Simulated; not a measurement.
Reaction (formal exchange of groups at the Si–Sn bond): `C[SiH2][SnH2][CH3]` + `[CH3][AlH2]` → `C[SiH2][CH2][AlH2]` + `[CH3][SnH3]`

Program: an electronic-structure code. Geometries: PBE0-D4/def2-TZVP. ΔE: electronic, gas phase. CBS: MP2 limit from def2 TZ/QZ plus the TZ coupled-cluster correction, frozen cores. This one scheme is used for every species. Functionals use def2-TZVPP. B3LYP here is the variant with VWN-RPA as its local correlation; programs differ in this. def2 core potentials past Kr. For Sn outer-core shells are correlated without core-valence functions, which leaves a few kJ/mol of doubt a bond. Each species was taken in one conformer, which may not be the lowest.

`C[SiH2][SnH2][CH3]`:

Z-matrix (Å, degrees):
```
C
Si 1 1.879
H 1 1.092 2 110.8
H 1 1.092 2 110.7 3 120.0
H 1 1.092 2 110.8 3 -120.0
Sn 2 2.566 1 111.4 3 59.6
H 2 1.491 1 109.8 3 -60.9
H 2 1.490 1 110.1 3 -178.7
C 6 2.149 2 110.9 1 -58.4
H 6 1.716 2 110.5 1 61.5
H 6 1.714 2 111.4 1 -179.5
H 9 1.090 6 110.0 2 -59.8
H 9 1.090 6 110.0 2 60.2
H 9 1.090 6 109.9 2 -179.9
```

`[CH3][AlH2]`:

Cartesian coordinates in Å:
```
C -0.582 -0.318 0.601
Al 0.685 0.404 -0.694
H -1.548 0.193 0.574
H -0.778 -1.373 0.373
H -0.200 -0.285 1.624
H 0.173 1.074 -2.042
H 2.251 0.305 -0.436
```

`C[SiH2][CH2][AlH2]`:

```xyz
13

C     0.516    0.842   -1.621
Si   -0.902    0.481   -0.454
C    -0.275    0.138    1.275
Al    0.578   -1.605    1.412
H     1.060    1.735   -1.302
H     1.226    0.012   -1.652
H     0.152    1.014   -2.636
H    -1.647   -0.716   -0.954
H    -1.865    1.620   -0.471
H     0.429    0.937    1.534
H    -1.118    0.187    1.973
H    -0.194   -2.824    2.074
H     2.038   -1.823    0.823
```

`[CH3][SnH3]`:

```xyz
8

C    -0.127    1.087    0.355
Sn    0.110   -0.934   -0.305
H    -1.164    1.400    0.231
H     0.514    1.747   -0.228
H     0.144    1.169    1.408
H    -0.901   -1.972    0.603
H    -0.308   -1.065   -1.958
H     1.733   -1.431   -0.105
```

```json
{"level": "PBE-D4", "ΔE (kJ/mol)": "20.3", "difference from CCSD(T)/CBS": "4.3"}
{"level": "r2SCAN-D4", "ΔE (kJ/mol)": "13.5", "difference from CCSD(T)/CBS": "-2.5"}
{"level": "PBE0-D4", "ΔE (kJ/mol)": "17.2", "difference from CCSD(T)/CBS": "1.2"}
{"level": "B3LYP-D4", "ΔE (kJ/mol)": "15.8", "difference from CCSD(T)/CBS": "-0.2"}
{"level": "ωB97X-V", "ΔE (kJ/mol)": "10.8", "difference from CCSD(T)/CBS": "-5.2"}
{"level": "ωB97M-V", "ΔE (kJ/mol)": "9.0", "difference from CCSD(T)/CBS": "-7.0"}
{"level": "B2PLYP", "ΔE (kJ/mol)": "14.4", "difference from CCSD(T)/CBS": "-1.6"}
{"level": "PBE", "ΔE (kJ/mol)": "21.4", "difference from CCSD(T)/CBS": "5.4"}
{"level": "PBE0", "ΔE (kJ/mol)": "17.8", "difference from CCSD(T)/CBS": "1.8"}
{"level": "HF/def2-TZVPP", "ΔE (kJ/mol)": "7.8", "difference from CCSD(T)/CBS": "-8.2"}
{"level": "MP2/def2-TZVPP", "ΔE (kJ/mol)": "11.0", "difference from CCSD(T)/CBS": "-5.0"}
{"level": "SCS-MP2/def2-TZVPP", "ΔE (kJ/mol)": "9.7", "difference from CCSD(T)/CBS": "-6.3"}
{"level": "CCSD/def2-TZVPP", "ΔE (kJ/mol)": "10.4", "difference from CCSD(T)/CBS": "-5.6"}
{"level": "HF/def2-QZVPP", "ΔE (kJ/mol)": "7.3", "difference from CCSD(T)/CBS": "-8.7"}
{"level": "MP2/def2-QZVPP", "ΔE (kJ/mol)": "14.0", "difference from CCSD(T)/CBS": "-2.0"}
{"level": "CCSD/CBS(def2)", "ΔE (kJ/mol)": "15.9", "difference from CCSD(T)/CBS": "-0.1"}
{"level": "CCSD(T)/CBS", "ΔE (kJ/mol)": "16.0", "difference from CCSD(T)/CBS": "0"}
```

Largest T1 diagnostic among the species: 0.012.

From PBE to PBE0 (25 % exact exchange), in def2-TZVPP and without D4, ΔE moves by −3.6 kJ/mol.

CCSD(T)/CBS has its own doubt, a few kJ/mol and more with outer-core shells, so smaller differences from it don't rank the levels.

Wall times of runs on species here (7 to 14 atoms): PBE-D4/def2-TZVPP single point (4 runs), 0.9 to 2.2 s each on 2 to 4 threads, plus one NVIDIA H100 GPU for one of the runs; B3LYP-D4/def2-TZVPP single point (4 runs), 1.2 to 4 s each on 2 to 4 threads, plus one NVIDIA H100 GPU for one of the runs; wB97X-V/def2-TZVPP single point (4 runs), 2.3 to 5.5 s each on 2 to 4 threads, plus one NVIDIA H100 GPU for one of the runs; MP2/def2-QZVPP single point (3 runs), 3.7 to 18 s each on 2 to 4 threads, plus one NVIDIA H100 GPU for one of the runs; PBE0-D4/def2-TZVP relaxation (4 runs), 4.3 to 69 s each on 2 to 4 threads, plus one NVIDIA H100 GPU for one of the runs; CCSD(T)/def2-QZVPP single point, 6.2 min on 2 threads. They ran on AMD EPYC 7R13 or Intel Xeon Platinum 8488C (where recorded). Some hosts and some GPUs were shared with other jobs. The program was a development build.
